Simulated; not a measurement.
MoCp(NO)2(CN) (C₆H₅MoN₃O₂) was relaxed with PBE-D4 (def2-SVP) in these states: neutral singlet, neutral triplet. The geometries follow in no particular order.

In the def2 sets Mo takes a core potential; there is no spin–orbit coupling.

A:

```xyz
17

Mo    0.731    0.027    0.251
C    -0.851   -0.152   -1.524
C    -1.304    0.907   -0.678
C    -1.602    0.360    0.608
C    -1.339   -1.053    0.558
C    -0.876   -1.369   -0.758
H    -0.542   -0.050   -2.572
H    -1.370    1.965   -0.955
H    -1.969    0.922    1.476
H    -1.482   -1.765    1.381
H    -0.599   -2.366   -1.124
N     2.220   -0.743   -0.497
O     3.091   -1.328   -1.025
N     1.352   -0.158    1.968
O     1.642   -0.353    3.090
C     1.320    2.010   -0.011
N     1.580    3.147   -0.189
```

B:

```csv
atom,x (Å),y (Å),z (Å)
Mo1,-0.4151,-0.6496,-0.0564
C2,0.8774,0.8706,1.2528
C3,-0.1571,1.6193,0.6047
C4,0.0753,1.5623,-0.8072
C5,1.2431,0.7582,-1.0315
C6,1.7371,0.3323,0.2370
H7,0.9827,0.7178,2.3342
H8,-0.9812,2.1449,1.1020
H9,-0.5424,2.0328,-1.5824
H10,1.6791,0.5159,-2.0086
H11,2.6203,-0.2955,0.4081
N12,0.0859,-2.2361,0.7824
O13,0.4968,-3.1965,1.3453
N14,-0.8724,-1.4099,-1.6948
O15,-1.1010,-1.8190,-2.7849
C16,-2.3250,-0.5512,0.7153
N17,-3.4036,-0.3964,1.1841
```

**Question.** Judge from the bond lengths which geometry belongs to which state (an estimate).

**Answer.** A is the neutral singlet (Mo1–C5 2.356 Å, Mo1–C6 2.356 Å, Mo1–N14 1.835 Å); B is the neutral triplet (Mo1–C5 2.384 Å, Mo1–C6 2.384 Å, Mo1–N14 1.863 Å).

The restricted singlet is unstable towards broken spin symmetry in Hartree–Fock (as tested in another run); at PBE-D4/def2-SVP this wasn't settled. At PBE0-D4/def2-TZVP a singlet lies 1.31 eV below the neutral triplet.

Run times: of two timed runs behind this (PBE-D4/def2-SVP relaxation; inputs of 17 atoms), the shorter needed 18 s of wall time and the longer 19 s, on one NVIDIA H100 GPU, with 2 threads of AMD EPYC 7R13. Launch command: `dft run in.yaml --threads 2 --pin off --events-out ev --progress --plain --max-ram 22528MiB --backend cuda --devices 0, --max-vram 18GiB`. The hosts and some GPUs were shared with other jobs. The program was a development build.
